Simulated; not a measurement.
Species: CH8Si3, SMILES `C=[SiH][SiH2][SiH3]` (C–Si–Si–Si torsion 111°) (charge 0, multiplicity 1).

**Question.** Give a relaxed geometry from PBE0-D3(BJ)/def2-TZVP run with an electronic-structure code.

**Answer.** This is not unique; one that fits is the end point of this relaxation, one of several conformers (outside a Z-matrix the atoms follow the SMILES, hydrogens last).
Z-matrix (Å, degrees):
```
Si
H 1 1.4880
H 1 1.4897 2 109.09
Si 1 2.3188 2 107.66 3 119.29
C 4 1.7070 1 122.36 2 9.31
H 5 1.0842 4 121.74 1 -3.15
H 5 1.0845 6 115.48 4 179.09
H 4 1.4845 5 119.73 6 -179.58
Si 1 2.3400 2 110.62 3 -120.48
H 9 1.4864 1 109.52 2 -57.02
H 9 1.4875 10 108.85 1 119.48
H 9 1.4876 10 109.16 11 118.65
```
